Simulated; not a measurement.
`[CH3][Ga]([CH3])[F]` + H₂S → `[CH3][Ga]([F])[SH]` + CH₄  (ligand exchange at a Ga–C bond)

Computed with an electronic-structure code on PBE0-D4/def2-TZVP structures; ΔE is electronic, products minus reactants. CCSD(T)/CBS adds triple-zeta CCSD(T) − MP2 to the extrapolated MP2 energy (def2 sets, frozen cores). This one scheme is used for every species. DFT in def2-TZVPP. For Ga outer-core shells are correlated without core-valence functions, which leaves a few kJ/mol of doubt a bond. Scalar relativity is left out up to krypton. Each species was taken in one conformer, which may not be the lowest.

```csv
level,ΔE (kJ/mol)
PBE-D4,-106.2
r2SCAN-D4,-110.6
B97M-V,-112.4
r2SCANh-D4,-110.6
ωB97M-V,-103.4
CCSD/def2-SVP,-109.9
CCSD(T)/def2-SVP,-110.9
MP2/CBS(def2),-106.1
```

(1) What does CCSD(T)/CBS give? (An estimate is asked.)

Largest T1 diagnostic among the species: 0.013.

Answers

(1) Computed: -103.4 kJ/mol. The listed levels differ from it by -2.8, -7.2, -9.0, -7.2, 0.0, -6.5, -7.5, -2.7 kJ/mol.

At CCSD(T), def2-SVP lies −7.4 kJ/mol from the extrapolated value and def2-TZVPP −0.0 kJ/mol. From BLYP to BHLYP (50 % exact exchange), in def2-TZVPP and without D4, ΔE moves by −3.8 kJ/mol.

CCSD(T)/CBS has its own doubt, a few kJ/mol and more with outer-core shells, so smaller differences from it don't rank the levels.

Wall times of runs on species here (3 to 10 atoms): PBE-D4/def2-TZVPP single point (4 runs), 0.2 to 1.9 s each; r2SCANh-D4/def2-TZVPP single point (4 runs), 0.4 to 4.8 s each; wB97M-V/def2-TZVPP single point (4 runs), 0.7 to 9 s each; PBE0-D4/def2-TZVP vibrational analysis (4 runs), 1.7 to 93 s each. They ran on 2 to 4 threads of Arm Neoverse V1 (where recorded). Some hosts were shared with other jobs. The program was a development build.
